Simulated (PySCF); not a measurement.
Al(Me)(PH2)2 (CH7AlP2), SMILES [PH2][Al]([CH3])[PH2].

Coordinates come from a TPSSh-D3(BJ)/def2-SVP optimisation. The structure was generated by enumeration; whether it is a known compound was not checked. One conformer was computed; it need not be the lowest.

Two levels are set side by side: TDDFT-PBE/def2-SVPD (PySCF) and TDDFT-B3LYP/def2-SVPD (PySCF). Vertical, same geometry. The lowest singlet is HOMO→LUMO 95 % with PBE and HOMO→LUMO 95 % with the other functional; states are paired by order. Differences are taken from unrounded values.

| quantity | TDDFT-B3LYP | TDDFT-PBE | TDDFT-PBE minus TDDFT-B3LYP |
|---|---|---|---|
| lowest singlet excitation (eV) | 4.42 | 4.15 | -0.27 |
| lowest triplet excitation (TDA) (eV) | 3.81 | 3.54 | -0.26 |
| first bright state (f over 0.05) (eV) | 4.42 | 4.86 | 0.44 |
| its oscillator strength | 0.05 | 0.06 | 0.00 |

Functionals without exact exchange tend to place singlet excitations lower, as here. Differences between two approximate levels are no errors against the true value.

Rough cost on one machine, each run with all the roots and properties that it gave: TDDFT-B3LYP against TDDFT-PBE about 3 times.
